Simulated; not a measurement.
This geometry of CH₅BN₂O (10 atoms, charge 0, multiplicity 1) is a first-order saddle point.

All numbers below come from RKS PBE0-D4/6-31G*.

```xyz
10
Properties=species:S:1:pos:R:3
N 0.266 1.039 1.571
B -0.311 0.062 0.633
N 0.352 -0.054 -0.621
C 0.026 -0.881 -1.685
O -0.893 -1.660 -1.708
H 0.494 0.571 2.448
H -0.454 1.710 1.841
H -1.272 -0.625 0.832
H 1.160 0.543 -0.764
H 0.715 -0.755 -2.544
```

Task: Which two structures does it join? (They come from a converged band through this point; their orientation in space is the band's.)

Result: No bond is made or broken. The dihedral H7–N1–B2–N3 goes from 180 to 0°. The two ends are copies of one structure, up to a mirror image or an exchange of like atoms.

Initial state:

```xyz
10
Properties=species:S:1:pos:R:3
N -0.117 1.076 1.542
B -0.504 0.201 0.518
N 0.452 -0.209 -0.488
C 0.198 -1.063 -1.537
O -0.859 -1.598 -1.773
H 0.806 1.467 1.656
H -0.768 1.373 2.250
H -1.621 -0.210 0.469
H 1.404 0.135 -0.460
H 1.093 -1.222 -2.174
```

Final state:

```xyz
10
Properties=species:S:1:pos:R:3
N -0.117 1.076 1.542
B -0.504 0.200 0.520
N 0.452 -0.209 -0.488
C 0.197 -1.062 -1.537
O -0.860 -1.597 -1.775
H -0.767 1.372 2.251
H 0.805 1.470 1.654
H -1.619 -0.214 0.472
H 1.403 0.135 -0.461
H 1.092 -1.221 -2.174
```

Task: How far does it lie above each of them?

Result: 0.80 eV above the first and 0.80 eV above the second. This is the barrier of this one path; another mechanism may lie lower.

Run time: 2.3 min on 1 thread of Intel(R) Xeon(R) 6975P-C (Granite Rapids), with other jobs on the host, peak memory 0.2 GiB.
